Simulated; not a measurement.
Problem. All-electron atom: Np XXII in [Xe] 4f14 5d4. All-electron calculation, Dirac Kohn-Sham, exchange-only PBE, spin-unpolarised, spherical densities, finite nucleus; open shells fill j = l - 1/2 first; Fermi nuclear charge, rms radius 5.7436 fm. Program: a radial shooting solver on a logarithmic mesh with Libxc functionals. Some entries of the table are withheld. Estimate them.

orbital,occ.,eigenvalue (Ry),<r^2> (bohr^2),<1/r> (bohr^-1)
1s1/2,2,-8761.712,0.0002542,124.8
2s1/2,2,-1671.408,0.003736,31.65
2p1/2,2,-1615.304,0.002565,31.64
2p3/2,4,-1318.424,0.003728,23.08
3s1/2,2,-448.8454,0.02415,11.51
3p1/2,2,-422.9512,0.02165,11.43
3p3/2,4,-354.2787,0.02774,9.164
3d3/2,4,-312.8168,0.02078,9.069
3d5/2,6,-298.9503,0.02239,8.616
4s1/2,2,-139.8012,0.1112,4.951
4p1/2,2,-128.0080,0.1106,4.846
4p3/2,4,-109.8732,0.1373,4.069
4d3/2,4,-90.96578,(1),3.894
4d5/2,6,-87.62063,(2),3.736
4f5/2,6,(3),0.1348,3.485
4f7/2,8,(4),0.1387,3.426
5s1/2,2,-55.35359,0.4446,2.290
5p1/2,2,-50.53930,0.4718,2.197
5p3/2,4,-45.62152,0.5660,1.929
5d3/2,4,-38.20221,0.6459,1.772
5d5/2,0,-37.35349,0.6758,1.721

Solution. 
(1) 4d3/2 <r^2> (bohr^2): 0.1358
(2) 4d5/2 <r^2> (bohr^2): 0.1441
(3) 4f5/2 eigenvalue (Ry): -62.77324
(4) 4f7/2 eigenvalue (Ry): -61.88193

Time and hardware: the run behind this took 0.14 s (wall time) on one thread (processor not recorded).
